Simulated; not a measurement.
Problem. At3+, configuration [Hg] 6p2. Calculated with a radial shooting solver on a logarithmic mesh with Libxc functionals: scalar-relativistic Kohn-Sham, LDA (Slater exchange, Perdew-Wang correlation), spin-polarised, spherical densities, point nucleus; open shells are filled with parallel spins first (spin-orbit coupling, left out, can overturn this in heavy ions). Some entries of the table are withheld. Estimate them.

orbital  occ.  eigenvalue (Ry)  r(max) (bohr)  <1/r> (bohr^-1)
1s up       1        -7048.648       0.009299            107.3
1s down     1        -7048.644       0.009299            107.3
2s up       1        -1279.775        0.05433            25.23
2s down     1        -1279.773        0.05433            25.23
2p up       3        -1088.849        0.04556            21.85
2p down     3        -1088.846        0.04557            21.85
3s up       1        -313.9201         0.1533            9.338
3s down     1        -313.9176         0.1533            9.338
3p up       3        -259.7799         0.1543            8.369
3p down     3        -259.7772         0.1543            8.369
3d up       5        -207.0970         0.1257            7.832
3d down     5        -207.0945         0.1257            7.832
4s up       1        -75.59025         0.3435            4.042
4s down     1        -75.58639         0.3435            4.042
4p up       3        -57.86162         0.3637            3.611
4p down     3        -57.85743         0.3637            3.611
4d up       5        -38.14660         0.3685            3.255
4d down     5        -38.14201         0.3685            3.255
4f up       7        -16.56202         0.3270            2.883
4f down     7        -16.55705         0.3270            2.883
5s up       1        -15.95665         0.7350            1.747
5s down     1        -15.94614         0.7350            1.747
5p up       3              (1)         0.8187            1.502
5p down     3              (2)         0.8188            1.503
5d up       5         -5.13766         0.9645            1.175
5d down     5         -5.11173         0.9635            1.180
6s up       1              (3)          1.678           0.6980
6s down     1              (4)          1.667           0.7041
6p up       2         -2.44701          2.023           0.5653
6p down     0         -2.33645          2.012           0.5657

Solution. 
(1) 5p up eigenvalue (Ry): -10.82096
(2) 5p down eigenvalue (Ry): -10.80871
(3) 6s up eigenvalue (Ry): -3.54732
(4) 6s down eigenvalue (Ry): -3.45066

The run behind this took 0.24 s on one thread (processor not recorded).
